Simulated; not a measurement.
Reactions of ClFH2Si (`F[SiH2]Cl`).

Isolated molecules relaxed with PBE0-D4/def2-TZVP; ΔE leaves out vibrations. CCSD(T)/CBS is the MP2 limit (def2-TZVPP, def2-QZVPP) plus CCSD(T) − MP2 in def2-TZVPP, frozen cores. Small cases extrapolate CCSD(T) itself. Functionals use def2-TZVPP. Open shells (•) are unrestricted, without spin–orbit coupling. One conformer a species, not always the lowest.

| reaction | PBE0-D4 (kcal/mol) | B2PLYP (kcal/mol) | MP2/CBS(def2) (kcal/mol) | CCSD(T)/CBS(def2) (kcal/mol) |
| --- | --- | --- | --- | --- |
| `F[SiH2]Cl` + `CN[SiH2]O` → `CN([SiH2]O)[SiH2]Cl` + H–F | 16.1 | 20.2 | 15.7 | 16.6 |
| `F[SiH2]Cl` + `NCF` → `FCN[SiH2]F` + HCl | 10.4 | 10.1 | 10.1 | 9.5 |
| `F[SiH2]Cl` + H₂S → `S[SiH2]Cl` + H–F | 16.1 | 20.6 | 17.2 | 18.3 |
| `F[SiH2]Cl` + `CCO` → `CCO[SiH2]Cl` + H–F | 7.3 | 8.6 | 6.1 | 6.9 |
| `F[SiH2]Cl` + `N[SiH3]` → `F[SiH2]N[SiH3]` + HCl | 6.0 | 5.8 | 5.7 | 5.2 |
| `F[SiH2]Cl` + `OCF` → `FCO[SiH2]F` + HCl | 1.9 | 0.0 | 0.6 | -0.1 |
| `F[SiH2]Cl` + `[SiH3]S` → `[SiH3]S[SiH2]Cl` + H–F | 14.1 | 19.6 | 14.4 | 16.1 |
| `F[SiH2]Cl` + `[SiH3]`• → `F[SiH]Cl`• + SiH₄ | 1.6 | 1.8 | 2.9 | 2.9 |
| `F[SiH2]Cl` + `OC(O)F` → `OC(F)O[SiH2]F` + HCl | 0.1 | -1.7 | -1.0 | -1.6 |

Largest T1 diagnostic: 0.015, for `[SiH3]`•.

Extrapolated directly: `F[SiH2]Cl` + `N[SiH3]` → `F[SiH2]N[SiH3]` + HCl; `F[SiH2]Cl` + `[SiH3]`• → `F[SiH]Cl`• + SiH₄.

Wall times of runs on species here: PBE0-D4/def2-TZVP vibrational analysis (18 runs), 1.2 s to 5.1 min each. They ran on 2 to 4 threads of various AMD EPYC and Arm Neoverse processors (where recorded), plus one NVIDIA H100 GPU for one of the runs. Some shared hosts and GPUs; development build.
